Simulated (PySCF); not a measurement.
Cost against size for one kind of job: GIAO PBE0/pcSseg-1 NMR shielding, non-relativistic, gas phase (PySCF 2.14.0, density-fitted response routines); work: shieldings, charges and field gradients. Hardware: one thread of an Arm Neoverse V2, no GPU, shared host. The host was shared with other jobs, so the times are rough.

```csv
species (SMILES),atoms,electrons,basis functions,SCF cycles,wall time
C#C[C-](F)C#N,7,42,107,15,5.8 s
F[C@@H]([SiH3])[Si@@H](F)Cl,11,74,148,12,11 s
C=C=CC#CC(F)(F)F,12,66,168,14,?
Cc1ccc(O)c(C)c1,19,66,203,14,27 s
CNc1ccccc1C,20,66,208,13,31 s
CC(C)c1ccccn1,20,66,208,14,32 s
C=C[C@@H]1C[C@@H]2C[C@]2(CF)C1,23,76,235,14,53 s
```

Q: Estimate the withheld figures.

A: `C=C=CC#CC(F)(F)F`: 14 s.

Q: With all rows, how does the wall time grow with the number of basis functions N?

A: A straight line through log(time) against log(N) has slope 2.8 between N = 107 and 235, and the rows scatter about it by a factor of about 1.2 (standard error of the fit). This is a fit to these rows, whose iteration counts differ, not the method's formal scaling.

Q: Which species took longest, and how many times the shortest run?

A: `C=C[C@@H]1C[C@@H]2C[C@]2(CF)C1`, at 53 s: about 9.1 times the shortest (5.8 s).
